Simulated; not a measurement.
**Four-centre ligand exchange**

Start structure (CH₈GeS, singlet), relaxed at PBE0-D4/def2-TZVP:

```
11
angstrom
Ge -0.1001 -0.3163 0.1799
H 0.5158 0.9629 0.7787
H 0.1988 -0.3312 -1.3311
H -1.6223 -0.2762 0.3853
C 0.6736 -1.8940 1.0336
H -0.3998 3.1701 -0.6483
S -1.2813 3.0403 -1.6511
H 0.2447 -2.8023 0.6085
H 0.4707 -1.8818 2.1051
H 1.7537 -1.9153 0.8835
H -0.4539 2.2438 -2.3441
```

The step: CH₆Ge ([CH3][GeH3]) + H₂S → CH₆GeS ([CH3][GeH2][SH]) + H₂; bonds formed: Ge1–S7, H2–H6; bonds broken: Ge1–H2, H6–S7. Program: an electronic-structure code. Basis: def2-TZVPP and def2-QZVPP. Cores are frozen in the correlated methods. Filled d shells of the heavier atoms are correlated. The def2 sets are not built for correlating such inner shells, so the correlated values are less sure here. Extrapolation: Hartree–Fock as exp(−7.88 √X), correlation as X^−2.97. Energies below are by CCSD(T) at an estimated basis limit (MP2 extrapolated from triple and quadruple zeta, plus CCSD(T) − MP2 in triple zeta).

Task: What are the electronic barrier and the energy of the step, from the start structure to the end structure? (An estimate is asked for; the value comes from the calculation.)

Result: The calculation gives: Barrier 2.400 eV; step energy -0.283 eV (downhill); reverse barrier, their difference, 2.683 eV. Barrier and step energy count from the start structure, the reverse barrier from the end structure.

The saddle point: One imaginary mode of 1308i cm⁻¹.
```tsv
pair	start (Å)	saddle (Å)	end (Å)
Ge1–S7	4.00	2.68	2.23
H2–H6	2.78	0.98	0.75
Ge1–H2	1.54	1.85	4.48
H6–S7	1.34	1.68	3.15
```

Zero-point energy (harmonic, PBE0-D4): ZPE is 2.049 eV at the start and 1.996 eV at the saddle, so the barrier goes from 2.400 to 2.347 eV.

The T1 diagnostic stays at or below 0.014.

Labels in which every atom is bracketed show which atoms are joined, not bond orders.

For scale, one of the runs: CCSD(T)/def2-TZVPP, 233 basis functions, launched by `dft run in.yaml --threads 4 --pin off --events-out ev --progress --plain --max-ram 9574MiB`. Hardware: 4 CPU threads of an Arm Neoverse V2, shared host. Wall time 82 s; peak host memory 4 GiB.
